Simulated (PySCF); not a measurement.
AlMe2(S2COMe), C4H9AlOS2.
SMILES: `COC1[S][Al]([CH3])([CH3])<-[S]=1`

Theory: PySCF, TDDFT CAM-B3LYP/def2-SVPD, vertical, gas phase, core orbitals frozen in the response. Geometry: PBE0-D3(BJ)/def2-SVP, one conformer, isolated molecule.

What does the calculation give for the low-lying excited states?

```
state  E (eV)  λ (nm)  ν̃ (cm⁻¹)       f     main configurations (H = HOMO, L = LUMO)
   S1    4.50   275.8      36260  0.0000                                  H-2→L (98%)
   S2    4.73   262.1      38150   0.134                                    H→L (93%)
   S3    5.38   230.4      43410  0.0034                                  H-3→L (92%)
   S4    5.44   227.7      43910   0.078                                  H-1→L (94%)
   S5    5.98   207.2      48260  0.0001        H→L+2 (49%), H→L+3 (13%), H→L+1 (12%)
   S6    6.42   193.0      51810   0.081                                  H-4→L (92%)
   S7    6.66   186.3      53690   0.021     H→L+1 (60%), H-1→L+2 (11%), H-1→L+1 (9%)
   S8    6.67   185.8      53820   0.022    H-1→L+1 (50%), H-1→L+2 (14%), H→L+1 (11%)
   S9    6.69   185.4      53920  0.0016  H-2→L+2 (50%), H-2→L+1 (13%), H-2→L+3 (13%)
  S10    6.75   183.7      54430  0.0000                                  H-5→L (89%)
  S11    7.00   177.1      56450  0.0041      H→L+3 (39%), H→L+4 (14%), H-1→L+1 (11%)
  S12    7.12   174.1      57450   0.031  H-1→L+4 (24%), H-1→L+2 (22%), H-1→L+3 (17%)
  S13    7.14   173.7      57570   0.100    H-1→L+3 (40%), H-1→L+2 (16%), H→L+3 (12%)
  S14    7.22   171.7      58240   0.063  H-2→L+1 (58%), H-2→L+2 (17%), H-3→L+1 (10%)
  S15    7.27   170.6      58610   0.020  H-3→L+1 (30%), H-2→L+3 (21%), H-3→L+2 (21%)
```

Triplets (Tamm–Dancoff): T1 3.44 eV, H→L (95%); T2 4.25 eV, H-2→L (98%); T3 4.49 eV, H-4→L (51%), H-1→L (44%); T4 5.20 eV, H-3→L (91%).

The lowest singlet lies at 4.50 eV (276 nm, ultraviolet) and is dark (f under 0.0005); its leading configuration is HOMO-2→LUMO (98%). The most intense listed level is S2 at 4.73 eV (262 nm, f = 0.134), 0.23 eV above S1. Löwdin shares by element: HOMO sulfur 76%, carbon 14% or more; LUMO sulfur 43%, carbon 38% or more, oxygen 15%. Orbital energies (eV): HOMO-3 -9.50, HOMO-2 -9.13, HOMO-1 -8.80, HOMO -8.57, LUMO -0.79, LUMO+1 0.57, LUMO+2 0.94. Of the 15 states listed, 9 reach f = 0.01 and 3 stay under 0.0005. The listed states span 2.77 eV, and the widest gap between neighbours is 0.65 eV (S2 to S3). The window holds the lowest 15 singlets.

The TDDFT CAM-B3LYP/def2-SVPD run behind this (17 atoms in its input) took 79 s (wall time) on one thread of Arm Neoverse V2, with a peak memory of 1.3 GiB. The host was shared with other jobs, which can slow a run.
